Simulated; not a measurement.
The numbers below are computed, except where a source is named.
Species: Ga4+. Configuration: [Ne] 3s2 3p5 3d9 4f1 (not the ground configuration). Level of theory: scalar-relativistic Kohn-Sham, LDA (Slater exchange, Perdew-Zunger correlation), spin-polarised, spherical densities, finite nucleus; open shells are filled with parallel spins first; Fermi nuclear charge, rms radius 3.9973 fm (a radial shooting solver on a logarithmic mesh with Libxc functionals).

Normalised radial functions P(r) = r R(r), r in bohr:

| r | 3d up |
|---|---|
| 0.002481 | 0.0000 |
| 0.003283 | 0.0000 |
| 0.004343 | 0.0000 |
| 0.005747 | 0.0001 |
| 0.007604 | 0.0002 |
| 0.01006 | 0.0004 |
| 0.01342 | 0.0009 |
| 0.01775 | 0.0020 |
| 0.02349 | 0.0042 |
| 0.03108 | 0.0091 |
| 0.04113 | 0.0190 |
| 0.05441 | 0.0386 |
| 0.072 | 0.0759 |
| 0.09603 | 0.1450 |
| 0.1271 | 0.2571 |
| 0.1681 | 0.4257 |
| 0.2224 | 0.6486 |
| 0.2943 | 0.8948 |
| 0.3894 | 1.0984 |
| 0.5152 | 1.1792 |
| 0.6872 | 1.0866 |
| 0.9093 | 0.8518 |
| 1.203 | 0.5530 |
| 1.592 | 0.2827 |
| 2.106 | 0.1057 |
| 2.787 | 0.0261 |
| 3.687 | 0.0037 |
| 4.918 | 0.0002 |
| 6.507 | 0.0000 |
| 8.61 | 0.0000 |
| 11.39 | 0.0000 |

3d up: eigenvalue -94.555 eV, 0 radial nodes, <r> = 0.706 bohr, 90 % of the charge inside 1.16 bohr.

The run behind this took 0.12 s of wall time on one thread of Arm Neoverse V2. The host was shared, so the time is rough.
